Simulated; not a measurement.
At LXXXII, configuration [He] 2s2.

All-electron calculation, Dirac Kohn-Sham, relativistic LDA (MacDonald-Vosko exchange, VWN5 correlation), spin-unpolarised, spherical densities, finite nucleus; Fermi nuclear charge, rms radius 5.5391 fm. Program: a radial shooting solver on a logarithmic mesh with Libxc functionals.

Energy parts (Ry):
| part | energy |
|---|---|
| total | -19948.8493 |
| kinetic | 25438.0642 |
| electron-nucleus | -45778.7274 |
| Hartree | 481.5562 |
| exchange-correlation | -89.7422 |

Orbitals (lengths in bohr, moments of r in powers of bohr; r(max) is where P^2 peaks):
orbital  occ.  eigenvalue (Ry)    r(max)
1s1/2       2        -7786.152  0.009339
2s1/2       2        -1951.459   0.05342

The highest occupied level is 2s1/2 at -26551 eV. For comparison, the ionisation energy in NIST's Atomic Spectra Database is 26730 eV (theoretical). In exact Kohn-Sham theory the highest level is minus the ionisation energy, but local and semilocal functionals leave it too shallow, through self-interaction and a potential that decays too fast; potentials with the right tail come closer. The electron density at the nucleus is 3.309e+06 e/bohr^3.

Cost: the run behind this took 0.01 s on one thread (processor not recorded).
